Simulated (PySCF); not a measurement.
PySCF input (HF/def2-TZVPD):

```python
from pyscf import gto, scf, dft

mol = gto.M(
    atom='''
    Si    1.19539252   -0.12168310    0.01645495
    Si   -1.16229105    0.12120571   -0.02749547
    H     2.12967456    0.96629337    0.36680398
    H     1.89726773   -1.39723520   -0.22779539
    H    -1.45318068   -0.20595896    1.38667991
    H    -1.39983874    1.52947855   -0.38173963
    H    -1.63734345   -0.88589432   -0.98938161
    ''',
    basis='def2-tzvpd',
    charge=1,
    spin=0,
    verbose=4,
)

mf = scf.RHF(mol).density_fit(auxbasis='def2-universal-jkfit')
mf.conv_tol = 1e-9
mf.max_cycle = 100
mf.max_memory = 1500
mf.kernel()
if not mf.converged:
    mf = mf.newton()
    mf.kernel(mf.make_rdm1())
mf.analyze()
```

Part of the output, from the last SCF cycle to MO #107 of 131:

```
Extra cycle  E= -580.486655854868  delta_E= -1.56e-11  |g|= 1.67e-06  |ddm|= 5.83e-06
converged SCF energy = -580.486655854868
**** SCF Summaries ****
Total Energy =                        -580.486655854868218
Nuclear Repulsion Energy =              82.110171718333348
One-electron Energy =                 -960.700930844531285
Two-electron Energy =                  298.104103271329734
Two-electron Coulomb Energy =          340.385986394633960
DFT Exchange-Correlation Energy =      -42.281883123304226
HOMO-LUMO gap [eV] =                    11.418378635230855
**** MO energy ****
MO #1   energy= -69.0634180093877  occ= 2
MO #2   energy= -68.9817819460429  occ= 2
MO #3   energy= -6.41174958295761  occ= 2
MO #4   energy= -6.33274616829782  occ= 2
MO #5   energy= -4.51731880911508  occ= 2
MO #6   energy= -4.51465188751127  occ= 2
MO #7   energy= -4.51426108163366  occ= 2
MO #8   energy= -4.43948572198361  occ= 2
MO #9   energy= -4.43820154970168  occ= 2
MO #10  energy= -4.43806767196544  occ= 2
MO #11  energy= -0.967169582171863 occ= 2
MO #12  energy= -0.88369733978605  occ= 2
MO #13  energy= -0.733069440971544 occ= 2
MO #14  energy= -0.688077066926328 occ= 2
MO #15  energy= -0.684870257641913 occ= 2
MO #16  energy= -0.637795458463824 occ= 2
MO #17  energy= -0.218177779789224 occ= 0
MO #18  energy= -0.0861505775639672 occ= 0
MO #19  energy= -0.0849960252040742 occ= 0
MO #20  energy= -0.0814055372317792 occ= 0
MO #21  energy= -0.0624594376291299 occ= 0
MO #22  energy= -0.0361290459169263 occ= 0
MO #23  energy= -0.0335283211492817 occ= 0
MO #24  energy= -0.0229897804859076 occ= 0
MO #25  energy= -0.0120317711118424 occ= 0
MO #26  energy= -0.00483864995485428 occ= 0
MO #27  energy= 0.00320689552711906 occ= 0
MO #28  energy= 0.0123178114000384 occ= 0
MO #29  energy= 0.0220016757444436 occ= 0
MO #30  energy= 0.0272118562901474 occ= 0
MO #31  energy= 0.0396624249537112 occ= 0
MO #32  energy= 0.0526927642137647 occ= 0
MO #33  energy= 0.0912457633390636 occ= 0
MO #34  energy= 0.0965120916702635 occ= 0
MO #35  energy= 0.0982544277348368 occ= 0
MO #36  energy= 0.113557331169461  occ= 0
MO #37  energy= 0.121387503004105  occ= 0
MO #38  energy= 0.134961932096314  occ= 0
MO #39  energy= 0.148831458683621  occ= 0
MO #40  energy= 0.153721421120261  occ= 0
MO #41  energy= 0.159215782492268  occ= 0
MO #42  energy= 0.17703808068763   occ= 0
MO #43  energy= 0.182167324456413  occ= 0
MO #44  energy= 0.189820791753623  occ= 0
MO #45  energy= 0.192300588664472  occ= 0
MO #46  energy= 0.202019599618802  occ= 0
MO #47  energy= 0.232369364706884  occ= 0
MO #48  energy= 0.244270478449574  occ= 0
MO #49  energy= 0.257872392897046  occ= 0
MO #50  energy= 0.266325503697989  occ= 0
MO #51  energy= 0.269171792650911  occ= 0
MO #52  energy= 0.289313459570327  occ= 0
MO #53  energy= 0.310082235846811  occ= 0
MO #54  energy= 0.317581069937152  occ= 0
MO #55  energy= 0.331855960559455  occ= 0
MO #56  energy= 0.338181835932439  occ= 0
MO #57  energy= 0.341148351593628  occ= 0
MO #58  energy= 0.382537434342002  occ= 0
MO #59  energy= 0.38519400528865   occ= 0
MO #60  energy= 0.401843682831581  occ= 0
MO #61  energy= 0.420506596826018  occ= 0
MO #62  energy= 0.431794977338944  occ= 0
MO #63  energy= 0.446951252756848  occ= 0
MO #64  energy= 0.452957294204322  occ= 0
MO #65  energy= 0.462605756879059  occ= 0
MO #66  energy= 0.465811659538457  occ= 0
MO #67  energy= 0.531064317846425  occ= 0
MO #68  energy= 0.556623379737381  occ= 0
MO #69  energy= 0.64134759852594   occ= 0
MO #70  energy= 0.644075395824504  occ= 0
MO #71  energy= 0.681704665894877  occ= 0
MO #72  energy= 0.707180237482446  occ= 0
MO #73  energy= 0.710942949076116  occ= 0
MO #74  energy= 0.948125346376946  occ= 0
MO #75  energy= 0.958045854489912  occ= 0
MO #76  energy= 0.97912865112704   occ= 0
MO #77  energy= 1.00828882675693   occ= 0
MO #78  energy= 1.01865007353834   occ= 0
MO #79  energy= 1.02454198705828   occ= 0
MO #80  energy= 1.07045476141729   occ= 0
MO #81  energy= 1.07298686602567   occ= 0
MO #82  energy= 1.11541918348387   occ= 0
MO #83  energy= 1.12310701371735   occ= 0
MO #84  energy= 1.14571605835546   occ= 0
MO #85  energy= 1.14592683070864   occ= 0
MO #86  energy= 1.16577386753865   occ= 0
MO #87  energy= 1.18240444949231   occ= 0
MO #88  energy= 1.19582912968414   occ= 0
MO #89  energy= 1.2139631453903    occ= 0
MO #90  energy= 1.21431813299252   occ= 0
MO #91  energy= 1.26427118194531   occ= 0
MO #92  energy= 1.27237639217163   occ= 0
MO #93  energy= 1.2811235144477    occ= 0
MO #94  energy= 1.30691533417235   occ= 0
MO #95  energy= 1.38463410595414   occ= 0
MO #96  energy= 1.43821081113323   occ= 0
MO #97  energy= 1.49010697866187   occ= 0
MO #98  energy= 1.55832352499869   occ= 0
MO #99  energy= 1.55993863420542   occ= 0
MO #100 energy= 1.57541150568324   occ= 0
MO #101 energy= 1.61088149161452   occ= 0
MO #102 energy= 1.70284120804484   occ= 0
MO #103 energy= 1.88038519157073   occ= 0
MO #104 energy= 1.9168100029103    occ= 0
MO #105 energy= 1.92387893371996   occ= 0
MO #106 energy= 1.94111999689126   occ= 0
MO #107 energy= 1.98954105804812   occ= 0
```
